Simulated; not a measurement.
Reactions of C3H7ClSi (`CC(C)[Si]Cl`).

Gas-phase electronic energies from the program, PBE0-D4/def2-TZVP geometries. CBS: MP2 limit from def2 TZ/QZ plus the TZ coupled-cluster correction, frozen cores. This one scheme is used for every species. DFT in def2-TZVPP. Triplets are unrestricted, without spin–orbit coupling. For Br, Mg outer-core shells are correlated without core-valence functions, which leaves a few kJ/mol of doubt a bond. Scalar relativity is left out up to krypton. One conformer a species, not always the lowest.

```
                                                                 reaction  ωB97X-V (kcal/mol)  CCSD(T)/CBS(def2) (kcal/mol)
`CC(C)[Si]Cl` + `O[SiH2]S[SiH](O)O` → `CC(C)[Si]O` + `O[SiH](O)S[SiH2]Cl`                 1.7                           2.2
                                         `CC(C)[Si]Cl` → `[SiH3]/C=C\CCl`                23.6                          24.4
                                 `CC(C)[Si]Cl` + HBr → `Cl[Si]Br` + `CCC`               -34.6                         -34.8
                      `CC(C)[Si]Cl` + `C=C(N)N` → `C=C(N)NC` + `CC[Si]Cl`                 7.0                           8.0
                                 `CC(C)[Si]Cl` + H–F → `CC(C)[Si]F` + HCl                -8.1                          -6.2
                                 `CC(C)[Si]Cl` + H₂O → `CC(C)[Si]O` + HCl                 0.1                           1.5
                                       `CC(C)[Si]Cl` → `[SiH]Cl` + `C=CC`                34.5                          32.7
                                      `CC(C)[Si]Cl` → `C[Si@H]1C[C@H]1Cl`                21.0                          24.1
                           `CC(C)[Si]Cl` → `CC[Si]Cl` + `[CH2]` (triplet)               105.7                         103.7
 `CC(C)[Si]Cl` + `C[N](C)[Mg][NH2]` → `CN(C)[Si]Cl` + `C[CH](C)[Mg][NH2]`               -12.8                         -13.2
```

Largest T1 diagnostic: 0.013, for `[SiH]Cl`.

Wall-clock times of runs on species here (2 to 14 atoms): PBE0-D4/def2-TZVPP single point (22 runs), 0.15 to 15 s each on 2 to 4 threads, plus one NVIDIA H100 GPU for one of the runs; PBE0-D4/def2-TZVP vibrational analysis (19 runs), 0.8 s to 3.3 min each on 2 to 4 threads, plus one NVIDIA H100 GPU for one of the runs. They ran on various AMD EPYC, Arm Neoverse and Intel Xeon processors (where recorded). Some hosts and some GPUs were shared with other jobs. The program was a development build.
